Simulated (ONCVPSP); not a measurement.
# Which change was made? (Fr, ONCV)

ONCVPSP 4.0.1 input, shortened (lines: element, Z, core and valence counts, functional; n l f; lmax; l rc ep ncon nbas qcut; lloc lpopt rc5 dvloc0; l nproj debl; icmod fcfact rcfact), PBE, scalar-relativistic:

```
  Fr 87.00   13    3        4      upf
    1    0    2.00
    2    0    2.00
    2    1    6.00
    3    0    2.00
    3    1    6.00
    3    2   10.00
    4    0    2.00
    4    1    6.00
    4    2   10.00
    4    3   14.00
    5    0    2.00
    5    1    6.00
    5    2   10.00
    6    0    2.00
    6    1    6.00
    7    0    1.00
    2
    0    3.45    0.00    3    7    4.00
    1    2.65    0.00    4    7    6.20
    2    3.60    0.44    4    8    2.90
    4    3    1.95    0.00
    0    2    2.00
    1    2    2.40
    2    2    2.20
    0    0.00    0.00
```

In the d channel the program set the typed energies aside and used 0.050, 2.250 Ha.

Cutoffs, loose and tight: the cutoffs (Ha) at which the residual kinetic energy of the hardest occupied pseudo-wave falls to 1 and 0.1 mHa per electron. They do not see the model core or the augmentation charge, which bear on the density cutoff. Test errors are all-electron minus pseudo excitation energies from the reference, over the configurations 6s2 6p6 7s0; 6s2 6p6 7s0.5; 6s2 6p6 7s0 7p1; 6s1 6p6 7s1; variants that change the core or the reference have their own tests.

The base gives: outcome: generated, projector energies reset by the program; cutoff, loose: 9.8 Ha; cutoff, tight: 12 Ha; bound ghosts: none; GHOST(+) flags above zero: s; largest test error (meV): -294.

Task: After one change the result is: outcome: generated, projector energies reset by the program; cutoff, loose: 9.8 Ha; cutoff, tight: 12 Ha; bound ghosts: none; GHOST(+) flags above zero: none; largest test error (meV): -408. Which change was it?
A. s: rc 2.42
B. s: rc 3.12
C. s: rc 2.8
D. s: rc 4.96

Result: D. The others give: s: rc 3.12 → outcome: generated, projector energies reset by the program; cutoff, loose: 9.8 Ha; cutoff, tight: 12 Ha; bound ghosts: none; GHOST(+) flags above zero: none; largest test error (meV): -228 | s: rc 2.8 → outcome: generated, projector energies reset by the program; cutoff, loose: 9.8 Ha; cutoff, tight: 12 Ha; bound ghosts: none; GHOST(+) flags above zero: s; largest test error (meV): -154 | s: rc 2.42 → outcome: generated, projector energies reset by the program; cutoff, loose: 9.8 Ha; cutoff, tight: 12 Ha; bound ghosts: none; GHOST(+) flags above zero: s; largest test error (meV): -75.

Timing: 5 timed runs behind this took 3.7 to 4.7 s of wall time each (median 3.9 s), on one thread (processor not recorded).
